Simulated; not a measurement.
Reactions of C₂H₁₀BNSi₂ (`BN(C=C)[SiH2][SiH3]`).

Program: an electronic-structure code. Geometries: PBE0-D4/def2-TZVP. ΔE: electronic, gas phase. CCSD(T)/CBS is the MP2 limit (def2-TZVPP, def2-QZVPP) plus CCSD(T) − MP2 in def2-TZVPP, frozen cores. This one scheme is used for every species. DFT in def2-TZVPP. Each species was taken in one conformer, which may not be the lowest.

| reaction | PBE0-D4 (eV) | r2SCAN-D4 (eV) |
| --- | --- | --- |
| `BN(C=C)[SiH2][SiH3]` + `[NH2][AlH][OH]` → `[NH2][AlH][O][SiH2][SiH3]` + `BNC=C` | -0.79 | -0.85 |
| `BN(C=C)[SiH2][SiH3]` + `OBS` → `OB(S)[SiH2][SiH3]` + `BNC=C` | 0.28 | 0.31 |
| `BN(C=C)[SiH2][SiH3]` + CH₃OH → `CO[SiH2][SiH3]` + `BNC=C` | -0.55 | -0.62 |
| `BN(C=C)[SiH2][SiH3]` + `NC(N)(F)F` → `NC(F)(F)N[SiH3]` + `BN([SiH3])C=C` | -0.33 | -0.41 |

Task: Give the CCSD(T)/CBS values in the same order. (An estimate is asked.)

Result: the program gave: -0.77, 0.43, -0.54, -0.48 eV.

Largest T1 diagnostic: 0.014, for `OB(S)[SiH2][SiH3]`.

Wall-clock times of runs on species here: PBE0-D4/def2-TZVP vibrational analysis (8 runs), 20 s to 2.9 min each. They ran on 2 to 4 threads of various AMD EPYC processors (where recorded), plus one NVIDIA H100 GPU for 2 of the runs. Some shared hosts and GPUs; development build.
